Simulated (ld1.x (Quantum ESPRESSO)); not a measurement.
## Lu: PAW pseudisation with PBE, scalar-relativistic reference atom.

ld1.x (Quantum ESPRESSO) 7.5 input, shortened:

```
&input
   title='Lu', zed=71., rel=1, dft='PBE', iswitch=3,
   config='[Xe] 4f14 5d0 6s0 6p0'
 /
 &inputp
   pseudotype=3, lpaw=.true., tm=.true., lloc=-1, rcloc=0.60,
   nlcc=.true., new_core_ps=.true., rcore=0.30,
   which_augfun='PSQ', rmatch_augfun_nc=.true.
 /
8
6S  1  0   0.00   0.00  2.35  2.70  0.0
6S  1  0   0.00  -0.30  2.35  2.70  0.0
5P  2  1   6.00   0.00  2.25  2.55  0.0
6P  3  1   0.00   0.00  2.25  2.55  0.0
5D  3  2   0.00   0.00  1.25  1.75  0.0
5D  3  2   0.00  -1.20  1.25  1.75  0.0
4F  4  3  14.00   0.00  0.50  0.70  0.0
4F  4  3   0.00  -2.25  0.50  0.70  0.0
 &test
   configts(1)='4f14 5p6 5d0 6s0 6p0'
 /
```

All-electron outer shells of the reference configuration (PBE, scalar-relativistic, ld1.x):

```csv
shell,level (eV),outermost node (bohr),outermost maximum (bohr)
4d,-218.51,0.23,0.48
5s,-87.71,0.57,1.04
5p,-57.96,0.61,1.19
4f,-36.20,–,0.47
5d,-25.09,0.68,1.65
6s,-24.53,1.38,2.62
6p,-18.16,1.64,3.16
```

Question: Does this generation succeed?

Answer: No. ld1.x (Quantum ESPRESSO) 7.5 stopped with "find_q: problem finding q": no Bessel wave vectors were found for the pseudised augmentation function at its matching radius.

Run time: the run behind this lasted 0.92 s of wall time on one thread (processor not recorded).
